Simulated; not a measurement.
C₂H₆N, charge -1, singlet, geometry from GFN2-xTB (a state made from the parent by changing its charge) (a gas-phase anion, which may not be bound at this level); CAM-B3LYP/cc-pVDZ.

The input:
Input:
```yaml
crystal:
  periodic: [false, false, false]
  atoms:
    - {symbol: C, position_ang: [1.15126027, -0.02803596, 0.09348574]}
    - {symbol: N, position_ang: [-0.03481890, 0.23113525, -0.59367634]}
    - {symbol: C, position_ang: [-1.13380050, -0.08786566, 0.20421031]}
    - {symbol: H, position_ang: [1.29868286, -1.11798318, 0.42434344]}
    - {symbol: H, position_ang: [1.28649461, 0.55232835, 1.07535851]}
    - {symbol: H, position_ang: [2.01823511, 0.22309803, -0.53461814]}
    - {symbol: H, position_ang: [-1.19146085, -1.18318258, 0.54500548]}
    - {symbol: H, position_ang: [-2.06932891, 0.11607341, -0.33655174]}
    - {symbol: H, position_ang: [-1.20364910, 0.48712896, 1.19602055]}
basis:
  gaussian:
    orbitals: cc-pVDZ
hamiltonian:
  xc: cam_b3lyp
total_charge: -1
accuracy: high
```

Output, abridged:

```
Functional definition: CAM-B3LYP
1775 factors; integrals over basis functions are off by at most 3.1e-9 eV
351 factors; integrals over basis functions are off by at most 2.0e-9 eV
mean field evaluation 1: about -3656.4275 eV, gradient 2.4e1 eV
mean field evaluation 2: about -3655.9274 eV, gradient 2.9e1 eV
mean field evaluation 4: about -3657.7855 eV, gradient 9.9e-1 eV
mean field evaluation 8: about -3657.7858 eV, gradient 9.0e-3 eV
mean field evaluation 16: about -3657.7858 eV, gradient 1.0e-6 eV
mean field -3657.78583788 eV, -134.4211502057 hartree, gradient 2.0e-8 eV, S^2 0.000000; 0 other end points of the search recorded, 0 dependent functions left out
reference -3657.78585673 eV, -134.4211508987 hartree; 13, 13 occupied and 59, 59 virtual orbitals, 1775 factors
Total energy: -3657.78585673 eV, -134.4211508987 hartree
```
